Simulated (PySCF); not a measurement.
# Polarisability and C₆ of No⁶⁴⁺ (nobelium, charge +64)

[Kr] 4d2, high-spin 3F determinant. All numbers are calculated (PySCF 2.14, the spin-free X2C one-electron Hamiltonian (Gaussian nucleus), in an uncontracted even-tempered set (17 s from 11 bohr⁻², ratio 2.5; 14 p from 14 bohr⁻², ratio 2.5; 8 d from 14 bohr⁻², ratio 2.5; 4 f from 57 bohr⁻², ratio 2.7; 3 g from 85 bohr⁻², ratio 2.7)). Coupled (time-dependent) response in atomic units; α is the mean over directions.

```
method  mean α (bohr³)  C₆ (like pair)      S(−4)
   UHF        0.008124        0.001243  1.816e-05
```

S(−4) is the Cauchy moment in α(ω) = α(0) + S(−4) ω² + …

Spin-orbit coupling is absent.

α(iu) at UHF:

```csv
u (hartree),α(iu) (bohr³)
0,0.008124
3.00,0.007964
6.00,0.007526
12.0,0.006223
18.0,0.004928
24.0,0.003915
30.0,0.003179
45.0,0.002101
60.0,0.001552
90.0,0.001010
150,0.0005718
```

For an ion, C₆ is the dispersion term alone; charge-induced terms of lower order in 1/R come first.

Spin-orbit coupling is strong in this species (close to jj coupling), so the high-spin LS determinant is a model state, not a physical level.
